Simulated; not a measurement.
The polonium ion Po4+, [Hg]. Method: non-relativistic Kohn-Sham, PBE, spin-polarised, spherical densities, point nucleus; computed with a radial shooting solver on a logarithmic mesh with Libxc functionals. Every spin shell is full or empty, so the densities are truly spherical. Functionals are evaluated on that one density, not self-consistently. Rank these exchange functionals by their error against the exact value of the orbitals, and give that value: LDA, PBE, revPBE, PW91, PW86, WC, AM05, TPSS, MS2.

Answer. Exact: -372.051 hartree. From best to worst, with 100 (|E| - |E exact|)/|E exact| (equal figures are ties): PW91 +0.02, revPBE -0.28, PBE -0.36, PW86 -0.43, TPSS -0.46, WC -0.63, MS2 -0.69, AM05 -3.55, LDA -3.75.

Timing: the calculation behind this took 0.2 s of wall time on one thread (processor not recorded).
